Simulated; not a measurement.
Reactions of `[CH3][GeH]([F])[CH2]F`.

Gas-phase electronic energies from the program, PBE0-D4/def2-TZVP geometries. CBS: MP2 limit from def2 TZ/QZ plus the TZ coupled-cluster correction, frozen cores. This one scheme is used for every species. Double bonds are as drawn, so ΔE can hold a change between cis and trans. Functionals use def2-TZVPP. B3LYP here is the variant with VWN-RPA as its local correlation; programs differ in this. For Br, Ge, Se outer-core shells are correlated without core-valence functions, which leaves a few kJ/mol of doubt a bond. Scalar relativity is left out up to krypton. Each species was taken in one conformer, which may not be the lowest.

| reaction | B3LYP-D4 (kcal/mol) | CCSD/CBS(def2) (kcal/mol) | CCSD(T)/CBS(def2) (kcal/mol) |
| --- | --- | --- | --- |
| `[CH3][GeH]([F])[CH2]F` + BH₃ → `[BH2][GeH]([CH3])[F]` + fluoromethane | -3.8 | -4.4 | -4.2 |
| `[CH3][GeH]([F])[CH2]F` + `CC(F)(F)[SeH]` → `[CH3][GeH]([F])[SeH]` + `CC(F)(F)CF` | -29.8 | -31.5 | -30.9 |
| `[CH3][GeH]([F])[CH2]F` + `N=C=O` → `[CH3][GeH]([F])[N]=C=O` + fluoromethane | -19.9 | -21.1 | -20.6 |
| `[CH3][GeH]([F])[CH2]F` + H₂S → `[CH3][GeH]([F])[SH]` + fluoromethane | -19.6 | -19.4 | -19.5 |
| `[CH3][GeH]([F])[CH2]F` + `C=CC=C` → `C=CC(=C)CF` + `[CH3][GeH2][F]` | 0.3 | -0.2 | -0.2 |
| `[CH3][GeH]([F])[CH2]F` + `F[SiH2]C(F)Cl` → `[CH3][GeH]([F])[SiH2]F` + `FCC(F)Cl` | -6.5 | -6.5 | -6.4 |
| `[CH3][GeH]([F])[CH2]F` + `OC(F)[SiH3]` → `FCOC(F)[SiH3]` + `[CH3][GeH2][F]` | 3.0 | 3.6 | 3.6 |
| `[CH3][GeH]([F])[CH2]F` + HBr → `[CH3][GeH]([F])[Br]` + fluoromethane | -28.2 | -28.1 | -27.8 |
| `[CH3][GeH]([F])[CH2]F` + `C=O` → `[CH3][GeH]([F])[CH]=O` + fluoromethane | -1.9 | -0.9 | -1.1 |
| `[CH3][GeH]([F])[CH2]F` + `B/C=C(/C)F` → `[BH2][GeH]([CH3])[F]` + `C/C(F)=C/CF` | 13.4 | 11.1 | 11.6 |

Largest T1 diagnostic: 0.018, for `N=C=O`.

Wall-clock times of runs on species here (2 to 13 atoms): PBE0-D4/def2-TZVPP single point (25 runs), 0.25 to 5.5 s each on 2 to 4 threads; CCSD(T)/def2-TZVPP single point (25 runs), 0.3 s to 8.3 min each on 2 to 4 threads, plus one NVIDIA H100 GPU for one of the runs. They ran on various AMD EPYC, Arm Neoverse and Intel Xeon processors (where recorded). Some hosts and some GPUs were shared, so the times are rough. The program was a development build.
